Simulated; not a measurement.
Series: 14-atom H-ended SiGe nanodots. Gas-phase values, no solvent. Each species was relaxed from one start; no search for lower structures was made at this level. All members: neutral, multiplicity 1. Level: PBE0-D3(BJ)/def2-SVP // PBE-D3(BJ)/def2-SVP.  The sites of the replaced atoms aren't shown; other arrangements give other values. The ionisation energy is E(N − 1 electrons) − E(N electrons) at the parent's geometry.

```
species                                                      k (number of Ge atoms)  vertical ionisation energy (Delta-SCF) (eV)
-----------------------------------------------------------  ----------------------  -------------------------------------------
Si14H20 nanodot                                                                   0                                         8.49
Si12Ge2H20 nanodot, form with Ge on one chosen set of sites                       2                                         8.43
Si10Ge4H20 nanodot, form with Ge on one chosen set of sites                       4                                         8.40
Si8Ge6H20 nanodot, form with Ge on one chosen set of sites                        6                                     withheld
Si4Ge10H20 nanodot, form with Ge on one chosen set of sites                      10                                         8.25
Si2Ge12H20 nanodot, form with Ge on one chosen set of sites                      12                                         8.19
Ge14H20 nanodot                                                                  14                                         8.15
```

Question: Fit vertical ionisation energy (Delta-SCF) = a + b·x to the 6 complete rows by least squares, with x = k, the number of Ge atoms. Give a, b and the rms residual, and predict the withheld value.

Answer: Means of the 6 rows: x̄ = 7, ȳ = 8.3183 eV. Σ(x − x̄)² = 166 and Σ(x − x̄)(y − ȳ) = -4.03, so b = -0.024 and a = ȳ − b·x̄ = 8.486 eV. The rms residual is 0.007 eV. At x = 6 the line gives 8.34 eV. The run for Si8Ge6H20 nanodot, form with Ge on one chosen set of sites gave 8.34 eV, so the line is off by 0.00 eV, within twice the rms residual.

Codes: unnamed code.
